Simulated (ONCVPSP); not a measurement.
**Plane-wave convergence, ONCV potential for Am (Z = 95)**

americium (Am), optimised norm-conserving Vanderbilt (ONCV), made with ONCVPSP 4.0.1 (PBE, scalar-relativistic). Core [Xe] 4f14 5d10, reference 5f7 6s2 6p6 7s1 7p1. Waves: 6s+7s: rc 2.45 bohr, ncon 5, nbas 9, qcut 5 1/bohr, 3 projectors, debl 3.2 Ha; 6p+7p: rc 2.95 bohr, ncon 4, nbas 8, qcut 5.6 1/bohr, 2 projectors; d scattering state at 0.18 Ha: rc 3.05 bohr, ncon 3, nbas 7, qcut 3.3 1/bohr, 3 projectors, debl 3.6 Ha; 5f: rc 1.85 bohr, ncon 4, nbas 8, qcut 7.8 1/bohr, 2 projectors, debl 1.4 Ha. Local part: polynomial inside 1.65 bohr (lpopt 5, dvloc0 2 Ha). Core correction: polynomial model core, fcfact 0.5.

In the d channel the program set the typed energies aside and used 0.050, 3.650, 7.250 Ha.

Task: For each optimised wave give the share of its norm inside rc, the residual kinetic energy above qcut (Ha) and the cutoffs (Ha) for errors of 10, 1, 0.1 and 0.01 mHa per electron.

Result:

```csv
wave,norm inside rc,residual KE,10 mHa,1 mHa,0.1 mHa,0.01 mHa
6s,0.979,3.4e-05,7.0,9.6,11.6,29.8
7s,0.104,2.9e-05,5.0,9.0,11.3,17.8
s projector 3,0.144,1.3e-03,9.8,13.5,43.8,61.0
6p,0.962,4.4e-09,4.2,5.5,6.7,8.0
7p,0.044,5.9e-09,2.6,4.1,5.4,9.4
d projector 1,0.100,4.6e-05,2.5,3.9,5.2,12.0
d projector 2,0.148,1.0e-01,6.9,17.6,29.4,54.0
d projector 3,0.121,1.5e+00,10.5,17.6,40.6,79.9
5f,0.821,5.3e-04,25.3,29.6,69.6,88.9
f projector 2,0.173,1.3e-03,26.1,31.1,64.8,97.0
```

The occupied waves need 30 Ha and 70 Ha for 1 and 0.1 mHa.

The ONCVPSP run behind this took 10 s on one thread (processor not recorded).
